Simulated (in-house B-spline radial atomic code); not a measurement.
Spin-orbit splittings of orbital energies (j = l + 1/2 less j = l - 1/2) and ratios of mean radii (lower j over upper j) along the 46-electron series, configuration [Kr] 4d10. Computed with a radial B-spline atomic code at the basis-set limit: Dirac-Hartree-Fock, average of the configuration, finite nuclei.

```csv
ion,Z,splitting of 3p (eV),radius ratio of 3p,splitting of 4d (eV),radius ratio of 4d,splitting of 4p (eV),radius ratio of 4p
Ac43+,89,762.76,0.89511,46.612,0.97733,232.85,0.92256
Th44+,90,808.29,0.89233,49.472,0.97683,247.92,0.92056
Pa45+,91,856.21,0.88949,52.462,0.97632,263.81,0.91852
U46+,92,906.57,0.88658,55.587,0.97581,280.55,0.91643
Np47+,93,959.59,0.88361,58.849,0.97529,298.21,0.91428
Pu48+,94,1015.27,0.88057,62.255,0.97476,316.79,0.91209
Am49+,95,1073.85,0.87746,65.807,0.97422,336.38,0.90984
Cm50+,96,1135.48,0.87428,69.511,0.97368,357.03,0.90753
Bk51+,97,1200.25,0.87102,73.371,0.97313,378.77,0.90517
Cf52+,98,1268.34,0.86769,77.391,0.97257,401.65,0.90274
Es53+,99,1339.93,0.86428,81.576,0.972,425.76,0.90026
Fm54+,100,1415.19,0.8608,85.931,0.97142,451.13,0.89772
Md55+,101,1494.35,0.85722,90.461,0.97084,477.85,0.89511
No56+,102,1577.59,0.85356,95.169,0.97025,505.99,0.89243
Lr57+,103,1665.09,0.84981,100.06,0.96965,535.6,0.88969
Rf58+,104,1757.17,0.84597,105.15,0.96904,566.79,0.88687
Db59+,105,1854.04,0.84203,110.42,0.96843,599.64,0.88398
Sg60+,106,1955.97,0.838,115.9,0.9678,634.23,0.881
Bh61+,107,2063.24,0.83386,121.58,0.96717,670.67,0.87795
Hs62+,108,2176.18,0.82961,127.47,0.96653,709.06,0.87482
Mt63+,109,2294.97,0.82526,133.58,0.96588,749.46,0.8716
Ds64+,110,2420.11,0.82079,139.91,0.96523,792.05,0.86829
```

(1) With what power of Z does the column «splitting of 3p (eV)» change over this range?

## Answers

(1) A fit of the logarithm of its size against log Z from Z = 89 to 110 has slope 5.44. An unscreened hydrogenic electron would give 4 at low Z; screening and relativity both raise the apparent power.

Cost: 22 timed runs behind this took 0.42 to 1.1 s of wall time each (median 0.71 s), on one thread (processor not recorded).
